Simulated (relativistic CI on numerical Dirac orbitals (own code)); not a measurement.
Calculated at this level of theory: Dirac-Coulomb-Breit CI, orbitals from a KLI potential per configuration, a model potential for QED, unscaled Slater integrals (own radial code, finite nucleus).

The strongest absorption lines from the ground level of an ion, among the configurations computed and to levels below about 971 eV (vacuum wavelength in Å, gf): 22.485 (0.17), 22.588 (0.24), 22.902 (5.5), 23.819 (2.7), 25.189 (1.2), 26.009 (0.19), 26.169 (0.38), 26.482 (0.53).

Q: Which ion is it?
A. Ds⁷²⁺
B. Cf⁶⁰⁺
C. Lv⁷⁸⁺
D. Ds⁷⁰⁺

A: A. Ds⁷²⁺ has 38 electrons and the ground level 4s2 4p6 4d2 3F_2; the strongest line goes to 4s2 4p6 4d 4f 3G°_3. The pattern of lines fixes the number of electrons, and along that sequence the line energies rise steadily with the charge (about as its square where n changes within one kind of shell, about linearly where n is kept but much faster in heavy ions where fine structure, which grows about as Z⁴, sets the gap, and irregularly where shells cross), which fixes Z. Configurations outside the model, such as inner-shell arrays, can give stronger lines. At this charge energies of transitions that change n are usually good to better than 1 %, and those within a shell (Δn = 0) to a few per cent.

LS names give the leading component of a level, which can be under half, so a name can repeat, a term be missing and a line seem to break the LS rules.

Cost: the run behind this took 3 s (wall time) on one thread of AMD EPYC 7R43 (Zen 3). The host was shared with other jobs, which can slow a run.
